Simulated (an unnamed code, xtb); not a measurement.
# Relative energy of two isomers of C5H9ClF2

Structure I is `CC(C)(F)[C@](C)(F)Cl`, a singlet and structure II is `CC[C@](C)(Cl)C(F)F`, a singlet. Both are isolated molecules in the gas phase, relaxed with r2SCAN-D4/def2-SVP, each in the lowest conformer that the search found.

I (Å):

```yaml
atoms:
  - { symbol: C, position_ang: [-0.0886, -0.2024, 1.6496] }
  - { symbol: C, position_ang: [-0.7628, -0.4611, 0.3156] }
  - { symbol: C, position_ang: [-1.3747, 0.7867, -0.2926] }
  - { symbol: C, position_ang: [0.1614, -1.2347, -0.6596] }
  - { symbol: C, position_ang: [-0.5034, -1.7467, -1.9131] }
  - { symbol: Cl, position_ang: [1.5679, -0.1659, -1.1132] }
  - { symbol: F, position_ang: [-1.8156, -1.3641, 0.5537] }
  - { symbol: F, position_ang: [0.6750, -2.3059, 0.0179] }
  - { symbol: H, position_ang: [0.7574, 0.4885, 1.5317] }
  - { symbol: H, position_ang: [-0.8218, 0.2403, 2.3389] }
  - { symbol: H, position_ang: [0.2770, -1.1459, 2.0755] }
  - { symbol: H, position_ang: [-0.6019, 1.5303, -0.5294] }
  - { symbol: H, position_ang: [-2.0786, 1.2221, 0.4315] }
  - { symbol: H, position_ang: [-1.9339, 0.5466, -1.2082] }
  - { symbol: H, position_ang: [-1.3640, -2.3650, -1.6206] }
  - { symbol: H, position_ang: [-0.8407, -0.9226, -2.5539] }
  - { symbol: H, position_ang: [0.2176, -2.3605, -2.4696] }
```

II (Å):

```tsv
atom	x (Å)	y (Å)	z (Å)
C	2.9615	1.2996	0.1084
C	2.5389	-0.1588	0.2157
C	1.1736	-0.3969	0.8606
C	0.0292	0.3579	0.2057
C	0.8524	-1.8945	0.8939
Cl	1.2435	0.1010	2.6254
F	1.8759	-2.6072	1.4168
F	0.6711	-2.3265	-0.3888
H	2.3040	1.8758	-0.5606
H	2.9542	1.7830	1.0974
H	3.9828	1.3696	-0.2949
H	2.4923	-0.6211	-0.7872
H	3.2830	-0.7325	0.7897
H	-0.0202	0.0986	-0.8635
H	-0.9315	0.0996	0.6765
H	0.1750	1.4417	0.3050
H	-0.0646	-2.1095	1.4720
```

Energies in hartree; the thermal terms are from GFN2-xTB frequencies at re-optimised GFN2-xTB minima (ideal gas, soft modes damped towards free rotors, one conformer each, 298.15 K, 1 atm) and include the zero-point energy:

```
                              I           II
E, CCSD(T)/def2-SVP  −853.839306  −853.840817
    E, MP2/def2-SVP  −853.731484  −853.733681
  E, MP2/def2-TZVPP  −854.690422  −854.691295
  zero-point energy     0.131374     0.132844
       H(298 K) − E     0.142125     0.143354
       G(298 K) − E     0.097073     0.098167
```

Problem. Correct the CCSD(T) difference for the basis set by the MP2 change, then work out ΔE, ΔE₀, ΔH and ΔG for I → II in kJ/mol (1 Eh = 2625.50 kJ/mol) and the equilibrium ratio [II]/[I].

Solution. 1. Differences II − I: CCSD(T) −0.001511, MP2 in the small set −0.002197, MP2 in the large set −0.000873 Eh.
2. ΔE = −0.001511 + (−0.000873 − (−0.002197)) = −0.000187 Eh = −0.49 kJ/mol.
3. ΔE₀ = ΔE + ΔZPE = −0.000187 + (+0.001470) Eh = +3.37 kJ/mol.
4. ΔH = ΔE + (+0.001229) Eh = +2.74 kJ/mol.
5. ΔG = ΔE + (+0.001094) Eh = +2.38 kJ/mol, so ΔS = (ΔH − ΔG)/T = +1.2 J/(mol K).
6. kT = 0.9442 mEh, so K = [II]/[I] = exp(−ΔG/kT) = exp(−0.96) ≈ 0.38.

The two are too close for this level to say which is favoured. An error of 4 kJ/mol in ΔG would change K by a factor of 5. Mirror images and further conformers aren't counted.

As drawn, both hold the same kinds of bond in the same numbers. Structure I has 3 methyl groups, II 2.

Other levels gave ΔE = +2.4 (GFN2-xTB); +1.5 (HF/STO-3G, GFN2-xTB geometries); +3.0 (r2SCAN-D4/def2-SVP//GFN2-xTB); +3.2 (r2SCAN-D4/def2-SVP); −9.3 (HF/def2-SVP); −5.8 (MP2/def2-SVP); −4.0 (CCSD(T)/def2-SVP) kJ/mol. The correlated steps freeze 12 core orbitals. Programs: unnamed code, xtb 6.7.1.

Wall time of the runs with 17 atoms in the input: unnamed code (10 runs), 0.2 to 71 s each. They ran on 4 threads of Arm Neoverse V2. The hosts were shared, so the times are rough. The unnamed code was a development build.
